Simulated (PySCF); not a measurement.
Compound: C5H5BF2.
Cartesian coordinates in Å at the GFN2-xTB level; atoms count from 1:
```
atom  x, y, z in Å
C1    -1.742   -1.112   -0.275
C2    -0.946   -0.104    0.081
C3    -1.431    1.159    0.726
C4     0.448   -0.180   -0.142
C5     1.645   -0.221   -0.325
B6     3.132   -0.284   -0.558
F7     3.944    0.715   -0.262
F8     3.731   -1.339   -1.078
H9    -2.806   -1.070   -0.113
H10   -1.352   -2.002   -0.737
H11   -0.953    1.291    1.697
H12   -1.168    2.018    0.110
H13   -2.509    1.130    0.859
```

Method used: TDDFT B3LYP/def2-SVPD, vertical, gas phase, core orbitals frozen in the response (PySCF).

Ground-to-excited transition dipoles (e·a0, same axes as the geometry; the sign carries no meaning), for the states with f of 0.002 or more among the lowest 8:

```json
{"state": "S2", "E (eV)": "4.970", "μx": "1.652", "μy": "0.420", "μz": "-0.033"}
{"state": "S4", "E (eV)": "6.419", "μx": "0.363", "μy": "0.230", "μz": "0.060"}
{"state": "S6", "E (eV)": "7.238", "μx": "-0.458", "μy": "-0.521", "μz": "-0.158"}
{"state": "S7", "E (eV)": "7.285", "μx": "0.304", "μy": "0.403", "μz": "0.192"}
{"state": "S8", "E (eV)": "7.326", "μx": "0.005", "μy": "0.210", "μz": "-0.230"}
```

Question: What oscillator strength does each state have?

Answer: f = (2/3) ΔE |μ|² with ΔE in hartree (27.2114 eV).

```json
{"state": "S2", "|μ|² (au)": "2.907", "|μ| (D)": "4.33", "f": "0.354"}
{"state": "S4", "|μ|² (au)": "0.189", "|μ| (D)": "1.10", "f": "0.030"}
{"state": "S6", "|μ|² (au)": "0.506", "|μ| (D)": "1.81", "f": "0.090"}
{"state": "S7", "|μ|² (au)": "0.292", "|μ| (D)": "1.37", "f": "0.052"}
{"state": "S8", "|μ|² (au)": "0.097", "|μ| (D)": "0.79", "f": "0.017"}
```

Question: What angle do the transition dipoles of S7 and S8 make?

Answer: |cos θ| = |μa·μb| / (|μa| |μb|) = 0.25, so θ ≈ 75° (taken between 0 and 90°, since the signs are arbitrary).

Question: What peak molar absorption coefficient would the strongest computed level give as a lone Gaussian band 0.4 eV wide at half height?

Answer: ε(max) = 2.175×10⁸ f / FWHM, with the width in cm⁻¹. S2: 2.175×10⁸ × 0.3539 / 3226 ≈ 24000 L mol⁻¹ cm⁻¹.

Time: 24 s of wall time; peak memory 0.85 GiB. Hardware: one thread of an Arm Neoverse V2, no GPU, shared host with 96 logical CPUs at a one-minute load of 18.
